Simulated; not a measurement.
Reactions of `C[Si](F)(F)[GeH3]`.

Isolated molecules relaxed with PBE0-D4/def2-TZVP; ΔE leaves out vibrations. CBS: MP2 limit from def2 TZ/QZ plus the TZ coupled-cluster correction, frozen cores. This one scheme is used for every species. DFT in def2-TZVPP. B3LYP here is the variant with VWN-RPA as its local correlation; programs differ in this. For Br, Ge outer-core shells are correlated without core-valence functions, which leaves a few kJ/mol of doubt a bond. Scalar relativity is left out up to krypton. Each species was taken in one conformer, which may not be the lowest.

| reaction | ωB97M-V (eV) | MP2/CBS(def2) (eV) | CCSD/CBS(def2) (eV) | B3LYP-D4 (eV) |
| --- | --- | --- | --- | --- |
| `C[Si](F)(F)[GeH3]` + `C#C[SiH2]C#N` → `C[Si](F)(F)C#N` + `C#C[SiH2][GeH3]` | -0.14 | -0.14 | -0.14 | -0.13 |
| `C[Si](F)(F)[GeH3]` + `CCBr` → `[GeH3][CH2]CBr` + `C[SiH](F)F` | 0.25 | 0.14 | 0.21 | 0.29 |
| `C[Si](F)(F)[GeH3]` + `N=C(O)Cl` → `COC(=N)Cl` + `F[SiH](F)[GeH3]` | 1.25 | 1.28 | 1.23 | 1.20 |
| `C[Si](F)(F)[GeH3]` + `Clc1cccs1` → `F[Si](F)(Cl)[GeH3]` + `Cc1cccs1` | -1.39 | -1.42 | -1.42 | -1.36 |
| `C[Si](F)(F)[GeH3]` → `[CH3][Ge]([F])([F])[SiH3]` | 1.62 | 1.65 | 1.66 | 1.57 |
| `C[Si](F)(F)[GeH3]` → `F[Si]F` + `[CH3][GeH3]` | 1.69 | 1.89 | 1.79 | 1.75 |
| `C[Si](F)(F)[GeH3]` + `COB(C)O` → `C[SiH](F)[GeH3]` + `CB(O)OCF` | 2.07 | 2.22 | 2.15 | 2.07 |
| `C[Si](F)(F)[GeH3]` → `F[SiH](F)[CH2][GeH3]` | 0.17 | 0.08 | 0.13 | 0.23 |
| `C[Si](F)(F)[GeH3]` + CH₃OH → `CO[Si](C)(F)[GeH3]` + H–F | 0.40 | 0.32 | 0.38 | 0.39 |
| `C[Si](F)(F)[GeH3]` + HCl → `C[Si](F)(F)Cl` + GeH₄ | -1.12 | -1.13 | -1.08 | -1.05 |

Q: Give the CCSD(T)/CBS values in the same order. (Estimate.)

A: the program gave: -0.14, 0.20, 1.23, -1.40, 1.64, 1.80, 2.14, 0.13, 0.35, -1.06 eV.

Largest T1 diagnostic: 0.015, for `F[Si]F`.

Wall times of runs on species here (2 to 15 atoms): PBE0-D4/def2-TZVPP single point (26 runs), 0.15 to 13 s each on 2 to 4 threads, plus one NVIDIA H100 GPU for one of the runs; PBE0-D4/def2-TZVP vibrational analysis (22 runs), 1.2 s to 4.8 min each on 2 to 4 threads, plus one NVIDIA H100 GPU for 2 of the runs. They ran on various AMD EPYC, Arm Neoverse and Intel Xeon processors (where recorded). Some hosts and some GPUs were shared, so the times are rough. The program was a development build.
